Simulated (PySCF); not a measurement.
PySCF input file for C₄H₈Si, SMILES C#CC[SiH2]C, B3LYP/def2-TZVP. Geometry optimised at B3LYP-D3(BJ)/def2-SVP. One conformer was computed; it need not be the lowest.

```python
import numpy as np
from pyscf import gto, scf, dft, lo
from pyscf.data import radii
from pyscf.prop.polarizability import rks as pol

mol = gto.M(
    atom='''
    C     0.25086025    2.96099067   -0.00000000
    C    -0.26345884    1.86312059    0.00000000
    C    -0.82216779    0.52055604    0.00000000
    Si    0.53094353   -0.82727158   -0.00000000
    C    -0.27210714   -2.53225262    0.00000000
    H     0.69580766    3.93745725    0.00000000
    H    -1.46521329    0.36714894   -0.88516822
    H    -1.46521328    0.36714894    0.88516822
    H     1.37996869   -0.64803868    1.21292894
    H     1.37996868   -0.64803868   -1.21292895
    H    -0.90427090   -2.67082222    0.89199319
    H     0.49125509   -3.32671934   -0.00000000
    H    -0.90427091   -2.67082221   -0.89199319
    ''',
    basis='def2-TZVP',
    charge=0,
    spin=0,
    symmetry=True,
    max_memory=1600,
    verbose=4,
)
mf = dft.RKS(mol, xc='b3lyp').density_fit(auxbasis='def2-universal-jkfit')
mf.grids.level = 3
mf.conv_tol = 1e-10
mf.max_cycle = 100
mf.kernel()
mf.analyze()

# [left out here: the lines that compute and print the populations, bond orders and multipoles]
```

It prints:

```
PySCF version 2.14.0

[INPUT] verbose = 4
[INPUT] num. atoms = 13
[INPUT] num. electrons = 46
[INPUT] charge = 0
[INPUT] spin (= nelec alpha-beta = 2S) = 0
[INPUT] symmetry True subgroup None
[INPUT] Mole.unit = angstrom
[INPUT] Symbol           X                Y                Z      unit          X                Y                Z       unit  Magmom
[INPUT]  1 C      0.250860250000   2.960990670000   0.000000000000 AA    0.474057168040   5.595461423692   0.000000000000 Bohr   0.0
[INPUT]  2 C     -0.263458840000   1.863120590000   0.000000000000 AA   -0.497865052696   3.520787652138   0.000000000000 Bohr   0.0
[INPUT]  3 C     -0.822167790000   0.520556040000   0.000000000000 AA   -1.553671951539   0.983708348088   0.000000000000 Bohr   0.0
[INPUT]  4 Si     0.530943530000  -0.827271580000   0.000000000000 AA    1.003337859310  -1.563316716836   0.000000000000 Bohr   0.0
[INPUT]  5 C     -0.272107140000  -2.532252620000   0.000000000000 AA   -0.514207971139  -4.785263930012   0.000000000000 Bohr   0.0
[INPUT]  6 H      0.695807660000   3.937457250000   0.000000000000 AA    1.314885912774   7.440715829683   0.000000000000 Bohr   0.0
[INPUT]  7 H     -1.465213290000   0.367148940000  -0.885168220000 AA   -2.768851832173   0.693810943524  -1.672725509969 Bohr   0.0
[INPUT]  8 H     -1.465213280000   0.367148940000   0.885168220000 AA   -2.768851813276   0.693810943524   1.672725509969 Bohr   0.0
[INPUT]  9 H      1.379968690000  -0.648038680000   1.212928940000 AA    2.607762884575  -1.224615623325   2.292103505159 Bohr   0.0
[INPUT] 10 H      1.379968680000  -0.648038680000  -1.212928950000 AA    2.607762865678  -1.224615623325  -2.292103524056 Bohr   0.0
[INPUT] 11 H     -0.904270900000  -2.670822220000   0.891993190000 AA   -1.708824343414  -5.047122523203   1.685622834077 Bohr   0.0
[INPUT] 12 H      0.491255090000  -3.326719340000   0.000000000000 AA    0.928337577399  -6.286588445894   0.000000000000 Bohr   0.0
[...]
MO #182 (A" #65), energy= 3.55640528149472 occ= 0
MO #183 (A" #66), energy= 3.56477107282852 occ= 0
MO #184 (A' #118), energy= 3.56852218635153 occ= 0
MO #185 (A' #119), energy= 3.60109299411493 occ= 0
MO #186 (A' #120), energy= 3.700034118604 occ= 0
MO #187 (A" #67), energy= 3.91490098250642 occ= 0
MO #188 (A' #121), energy= 3.92847421192586 occ= 0
MO #189 (A' #122), energy= 4.01939438457521 occ= 0
MO #190 (A" #68), energy= 4.11844010517279 occ= 0
MO #191 (A" #69), energy= 4.20186207392137 occ= 0
MO #192 (A' #123), energy= 4.20512547130929 occ= 0
MO #193 (A' #124), energy= 4.22879325498532 occ= 0
MO #194 (A' #125), energy= 4.34467448002533 occ= 0
MO #195 (A' #126), energy= 4.41640033280139 occ= 0
MO #196 (A" #70), energy= 4.44928525425041 occ= 0
MO #197 (A' #127), energy= 4.82055264980161 occ= 0
MO #198 (A" #71), energy= 4.94886971510676 occ= 0
MO #199 (A' #128), energy= 4.95452935044881 occ= 0
MO #200 (A' #129), energy= 5.02797353586057 occ= 0
MO #201 (A' #130), energy= 5.46906119454516 occ= 0
MO #202 (A" #72), energy= 6.18422821191156 occ= 0
MO #203 (A' #131), energy= 6.3480905141824 occ= 0
MO #204 (A' #132), energy= 6.56165103280676 occ= 0
MO #205 (A' #133), energy= 11.3846730620669 occ= 0
MO #206 (A' #134), energy= 22.1535007861054 occ= 0
MO #207 (A' #135), energy= 22.3998777909757 occ= 0
MO #208 (A' #136), energy= 22.4846703169586 occ= 0
MO #209 (A' #137), energy= 23.3870820525468 occ= 0
 ** Mulliken pop on meta-lowdin orthogonal AOs  **
 ** Mulliken pop  **
pop of  0 C 1s            1.99988
pop of  0 C 2s            0.99925
pop of  0 C 3s            0.00600
pop of  0 C 4s            0.00057
pop of  0 C 5s            0.00015
pop of  0 C 2px           1.06846
pop of  0 C 2py           1.12735
pop of  0 C 2pz           1.02223
pop of  0 C 3px           0.00263
pop of  0 C 3py           0.00491
pop of  0 C 3pz           0.00117
pop of  0 C 4px           0.00114
pop of  0 C 4py           0.00165
pop of  0 C 4pz           0.00092
pop of  0 C 3dxy          0.00156
pop of  0 C 3dyz          0.00025
pop of  0 C 3dz^2         0.00082
pop of  0 C 3dxz          0.00005
pop of  0 C 3dx2-y2       0.00118
pop of  0 C 4dxy          0.00018
pop of  0 C 4dyz          0.00024
pop of  0 C 4dz^2         0.00003
pop of  0 C 4dxz          0.00006
pop of  0 C 4dx2-y2       0.00023
pop of  0 C 4f-3          0.00045
pop of  0 C 4f-2          0.00011
pop of  0 C 4f-1          0.00105
pop of  0 C 4f+0          0.00012
pop of  0 C 4f+1          0.00024
pop of  0 C 4f+2          0.00009
pop of  0 C 4f+3          0.00199
pop of  1 C 1s            1.99988
pop of  1 C 2s            0.95306
pop of  1 C 3s            0.00566
pop of  1 C 4s            0.00065
pop of  1 C 5s            0.00020
pop of  1 C 2px           0.99892
pop of  1 C 2py           1.05657
pop of  1 C 2pz           0.99170
pop of  1 C 3px           0.00271
pop of  1 C 3py           0.00395
pop of  1 C 3pz           0.00199
pop of  1 C 4px           0.00078
pop of  1 C 4py           0.00101
pop of  1 C 4pz           0.00050
pop of  1 C 3dxy          0.00133
pop of  1 C 3dyz          0.00029
pop of  1 C 3dz^2         0.00082
pop of  1 C 3dxz          0.00023
pop of  1 C 3dx2-y2       0.00132
pop of  1 C 4dxy          0.00027
pop of  1 C 4dyz          0.00039
pop of  1 C 4dz^2         0.00002
pop of  1 C 4dxz          0.00004
pop of  1 C 4dx2-y2       0.00021
pop of  1 C 4f-3          0.00050
pop of  1 C 4f-2          0.00013
pop of  1 C 4f-1          0.00093
pop of  1 C 4f+0          0.00015
pop of  1 C 4f+1          0.00019
pop of  1 C 4f+2          0.00011
pop of  1 C 4f+3          0.00161
pop of  2 C 1s            1.99988
pop of  2 C 2s            1.03554
pop of  2 C 3s            0.00184
pop of  2 C 4s            0.00276
pop of  2 C 5s            0.00025
pop of  2 C 2px           1.16435
pop of  2 C 2py           1.08554
pop of  2 C 2pz           1.12713
pop of  2 C 3px           0.00186
pop of  2 C 3py           0.00219
pop of  2 C 3pz           0.00186
pop of  2 C 4px           0.00070
pop of  2 C 4py           0.00164
pop of  2 C 4pz           0.00033
pop of  2 C 3dxy          0.00168
pop of  2 C 3dyz          0.00048
pop of  2 C 3dz^2         0.00139
pop of  2 C 3dxz          0.00080
pop of  2 C 3dx2-y2       0.00053
pop of  2 C 4dxy          0.00010
pop of  2 C 4dyz          0.00015
pop of  2 C 4dz^2         0.00012
pop of  2 C 4dxz          0.00040
pop of  2 C 4dx2-y2       0.00032
pop of  2 C 4f-3          0.00026
pop of  2 C 4f-2          0.00002
pop of  2 C 4f-1          0.00013
pop of  2 C 4f+0          0.00005
pop of  2 C 4f+1          0.00131
pop of  2 C 4f+2          0.00009
pop of  2 C 4f+3          0.00052
pop of  3 Si 1s           1.99999
pop of  3 Si 2s           1.99964
pop of  3 Si 3s           1.04158
pop of  3 Si 4s           0.00313
pop of  3 Si 5s           0.00025
pop of  3 Si 2px          1.99984
pop of  3 Si 2py          1.99985
pop of  3 Si 2pz          1.99985
pop of  3 Si 3px          0.72843
pop of  3 Si 3py          0.64128
pop of  3 Si 3pz          0.82930
pop of  3 Si 4px          0.00728
pop of  3 Si 4py          0.00691
pop of  3 Si 4pz          0.00738
pop of  3 Si 5px          0.00095
pop of  3 Si 5py          0.00131
pop of  3 Si 5pz          0.00059
pop of  3 Si 6px          0.00010
pop of  3 Si 6py          0.00013
pop of  3 Si 6pz          0.00007
pop of  3 Si 3dxy         0.00729
pop of  3 Si 3dyz         0.00113
pop of  3 Si 3dz^2        0.00616
pop of  3 Si 3dxz         0.00879
pop of  3 Si 3dx2-y2      0.00249
pop of  3 Si 4dxy         0.00155
pop of  3 Si 4dyz         0.00073
pop of  3 Si 4dz^2        0.00129
pop of  3 Si 4dxz         0.00312
pop of  3 Si 4dx2-y2      0.00198
pop of  3 Si 4f-3         0.00021
pop of  3 Si 4f-2         0.00004
pop of  3 Si 4f-1         0.00013
pop of  3 Si 4f+0         0.00006
pop of  3 Si 4f+1         0.00111
pop of  3 Si 4f+2         0.00033
pop of  3 Si 4f+3         0.00060
pop of  4 C 1s            1.99988
pop of  4 C 2s            1.08117
pop of  4 C 3s            0.00156
pop of  4 C 4s            0.00242
pop of  4 C 5s            0.00018
pop of  4 C 2px           1.14694
pop of  4 C 2py           1.21047
pop of  4 C 2pz           1.12837
pop of  4 C 3px           0.00127
pop of  4 C 3py           0.00169
pop of  4 C 3pz           0.00147
pop of  4 C 4px           0.00030
pop of  4 C 4py           0.00020
pop of  4 C 4pz           0.00022
pop of  4 C 3dxy          0.00102
pop of  4 C 3dyz          0.00011
pop of  4 C 3dz^2         0.00116
pop of  4 C 3dxz          0.00110
pop of  4 C 3dx2-y2       0.00053
pop of  4 C 4dxy          0.00031
pop of  4 C 4dyz          0.00031
pop of  4 C 4dz^2         0.00009
pop of  4 C 4dxz          0.00026
pop of  4 C 4dx2-y2       0.00021
pop of  4 C 4f-3          0.00023
pop of  4 C 4f-2          0.00002
pop of  4 C 4f-1          0.00008
pop of  4 C 4f+0          0.00001
pop of  4 C 4f+1          0.00141
pop of  4 C 4f+2          0.00004
pop of  4 C 4f+3          0.00064
pop of  5 H 1s            0.81962
pop of  5 H 2s            0.00673
pop of  5 H 3s            0.00395
pop of  5 H 2px           0.00032
pop of  5 H 2py           0.00095
pop of  5 H 2pz           0.00013
pop of  6 H 1s            0.85521
pop of  6 H 2s            0.00425
pop of  6 H 3s            0.00262
pop of  6 H 2px           0.00030
pop of  6 H 2py           0.00011
pop of  6 H 2pz           0.00041
pop of  7 H 1s            0.85521
pop of  7 H 2s            0.00425
pop of  7 H 3s            0.00262
pop of  7 H 2px           0.00030
pop of  7 H 2py           0.00011
pop of  7 H 2pz           0.00041
pop of  8 H 1s            1.10330
pop of  8 H 2s            0.00289
pop of  8 H 3s            0.00053
pop of  8 H 2px           0.00120
pop of  8 H 2py           0.00012
pop of  8 H 2pz           0.00250
pop of  9 H 1s            1.10330
pop of  9 H 2s            0.00289
pop of  9 H 3s            0.00053
pop of  9 H 2px           0.00120
pop of  9 H 2py           0.00012
pop of  9 H 2pz           0.00250
pop of  10 H 1s           0.87109
pop of  10 H 2s           0.00372
pop of  10 H 3s           0.00231
pop of  10 H 2px          0.00022
pop of  10 H 2py          0.00011
pop of  10 H 2pz          0.00039
pop of  11 H 1s           0.86502
pop of  11 H 2s           0.00375
pop of  11 H 3s           0.00233
pop of  11 H 2px          0.00029
pop of  11 H 2py          0.00041
pop of  11 H 2pz          0.00002
pop of  12 H 1s           0.87109
pop of  12 H 2s           0.00372
pop of  12 H 3s           0.00231
pop of  12 H 2px          0.00022
pop of  12 H 2py          0.00011
pop of  12 H 2pz          0.00039
 [note: PySCF takes these on meta-Lowdin orbitals]
 ** Mulliken atomic charges  **
charge of    0C =     -0.24498
charge of    1C =     -0.02612
charge of    2C =     -0.43424
charge of    3Si =      0.69511
charge of    4C =     -0.58369
charge of    5H =      0.16831
charge of    6H =      0.13709
charge of    7H =      0.13709
charge of    8H =     -0.11054
charge of    9H =     -0.11054
charge of   10H =      0.12216
charge of   11H =      0.12819
charge of   12H =      0.12216
Dipole moment(X, Y, Z, Debye): -0.74143, -1.27329, -0.00000
Mulliken charges [-0.1425 -0.0548 -0.3944  0.3505 -0.4711  0.1802  0.1318  0.1318 -0.0543
 -0.0543  0.1234  0.1303  0.1234] spin [0. 0. 0. 0. 0. 0. 0. 0. 0. 0. 0. 0. 0.]
lowdin charges [-0.1244 -0.1432 -0.3561  0.3265 -0.4635  0.1265  0.1587  0.1587 -0.0328
 -0.0328  0.1266  0.1291  0.1266] spin [0. 0. 0. 0. 0. 0. 0. 0. 0. 0. 0. 0. 0.]
meta_lowdin charges [-0.245  -0.0261 -0.4342  0.6951 -0.5837  0.1683  0.1371  0.1371 -0.1105
 -0.1105  0.1222  0.1282  0.1222] spin [0. 0. 0. 0. 0. 0. 0. 0. 0. 0. 0. 0. 0.]
IAO charges [-0.2715 -0.0205 -0.5482  0.8493 -0.7185  0.1968  0.1663  0.1663 -0.1387
 -0.1387  0.1503  0.1567  0.1503] spin [0. 0. 0. 0. 0. 0. 0. 0. 0. 0. 0. 0. 0.]
bond order C1-C2: Mayer 2.912, Wiberg (Lowdin) 2.950
bond order C1-C3: Mayer 0.014, Wiberg (Lowdin) 0.273
bond order C2-C3: Mayer 1.088, Wiberg (Lowdin) 1.361
bond order C2-Si4: Mayer 0.016, Wiberg (Lowdin) 0.183
bond order C3-Si4: Mayer 0.937, Wiberg (Lowdin) 1.056
bond order Si4-C5: Mayer 0.975, Wiberg (Lowdin) 1.225
bond order C1-H6: Mayer 0.936, Wiberg (Lowdin) 0.919
bond order C2-H6: Mayer 0.031, Wiberg (Lowdin) 0.124
bond order C3-H7: Mayer 0.940, Wiberg (Lowdin) 0.822
bond order C3-H8: Mayer 0.940, Wiberg (Lowdin) 0.822
bond order Si4-H9: Mayer 0.956, Wiberg (Lowdin) 0.919
bond order Si4-H10: Mayer 0.956, Wiberg (Lowdin) 0.919
bond order C5-H11: Mayer 0.951, Wiberg (Lowdin) 0.907
bond order C5-H12: Mayer 0.955, Wiberg (Lowdin) 0.905
bond order C5-H13: Mayer 0.951, Wiberg (Lowdin) 0.907
dipole / D [-0.7414 -1.2733 -0.    ] traceless quadrupole (Buckingham) / D A [[-0.8308  3.0344  0.    ]
 [ 3.0344  2.7714  0.    ]
 [ 0.      0.     -1.9406]]
ESP charges [-0.5825  0.1634 -0.4209  0.6864 -0.76    0.3351  0.1579  0.1579 -0.1488
 -0.1488  0.1849  0.1905  0.1849]
Isotropic polarizability 73.3314181399
Polarizability anisotropy 38.5525368971
 [note: both in bohr^3; PySCF takes this anisotropy from the diagonal elements only. In these axes the xy element is 7.875 bohr^3, so the full, rotation-invariant anisotropy is larger]
```

The run converged.
